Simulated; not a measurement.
`CBO[SiH](N)F` + `[SiH3]N[SiH3]` → `CBN([SiH3])[SiH3]` + `N[SiH](O)F`  (ligand exchange at a B–O bond)

Isolated molecules relaxed with PBE0-D4/def2-TZVP; ΔE leaves out vibrations. CCSD(T)/CBS is the MP2 limit (def2-TZVPP, def2-QZVPP) plus CCSD(T) − MP2 in def2-TZVPP, frozen cores. This one scheme is used for every species. DFT in def2-TZVPP. B3LYP here is the variant with VWN-RPA as its local correlation; programs differ in this. One conformer a species, not always the lowest.

| level | ΔE (kJ/mol) |
| --- | --- |
| PBE0-D4 | 18.0 |
| B3LYP-D4 | 23.9 |
| ωB97X-V | 23.9 |
| B3LYP | 32.1 |
| HF/def2-TZVPP | 43.5 |
| CCSD/def2-TZVPP | 22.9 |
| CCSD(T)/def2-TZVPP | 19.2 |
| SCS-MP2/def2-QZVPP | 22.1 |

Q: What does CCSD(T)/CBS give? (Best estimate.)

A: The calculation gave: +19.1 kJ/mol. The listed levels differ from it by -1.1, 4.8, 4.8, 13.0, 24.4, 3.8, 0.1, 3.0 kJ/mol.

Largest T1 diagnostic among the species: 0.012.

The D4 term adds −8.2 kJ/mol with B3LYP and −4.3 kJ/mol with PBE0; it sums over pairs of atoms, weighted by their polarisabilities, and B3LYP, whose exchange is more repulsive, gets the larger term. In def2-TZVPP, CCSD(T) changes the Hartree–Fock value by −24.3 kJ/mol (the triples alone add −3.7 kJ/mol) and MP2 changes it by −26.9 kJ/mol.

CCSD(T)/CBS has its own doubt, a few kJ/mol and more with outer-core shells, so smaller differences from it don't rank the levels.

Wall times of runs on species here (8 to 15 atoms): PBE0-D4/def2-TZVPP single point (4 runs), 2.2 to 9.5 s each on 2 threads, plus one NVIDIA H100 GPU for 2 of the runs; PBE0-D4/def2-TZVP vibrational analysis (3 runs), 80 s to 3.5 min each on 2 threads, plus one NVIDIA H100 GPU for one of the runs. The processor was AMD EPYC 7R13 (where recorded). Some hosts and some GPUs were shared, and the program was a development build.
